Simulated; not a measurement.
The structure below was handed to an optimiser as a first guess. [GeH3]−, start shape: T-shaped.

```xyz
4

Ge    -0.3666     0.0000     0.0000
H     -0.3666     0.0000     1.4665
H     -0.3666     0.0000    -1.4665
H      1.0999     0.0000     0.0000
```
Charge -1, spin multiplicity 1.

Q: Describe the outcome of relaxing it with frozen-core CCSD(T)/def2-TZVPD, restricted as run.

A: After 7 energy evaluations the energy has fallen by 32.6 kcal/mol and the intended bonds are there, in a shape that is trigonal planar. The end point (D3h): first-order saddle, 1017i cm⁻¹. The lowest imaginary mode moves mainly H2, H3, H4.
Followed downhill from there, the structure relaxes by a further 35.6 kcal/mol and now the bonds are those of the previous point, in a shape that is pyramidal, angles summing to 279° (now against before: Ge–H 1.61 against 1.53 Å; sorted bond angles differing by up to 27°). The end point (C3v): minimum.

Final distances Ge1–H2 1.612 Å, Ge1–H3 1.612 Å, Ge1–H4 1.612 Å; angles at Ge1 93, 93, 93°.

Bonds are judged by distance (1.2 times the sum of covalent radii, 1.32 for bridging hydrogen, 1.5 where pieces are held stiffly; atoms across a flat four-ring of two O, N, S or halogen bridges, and doubly bridged s-block atoms, are not joined).
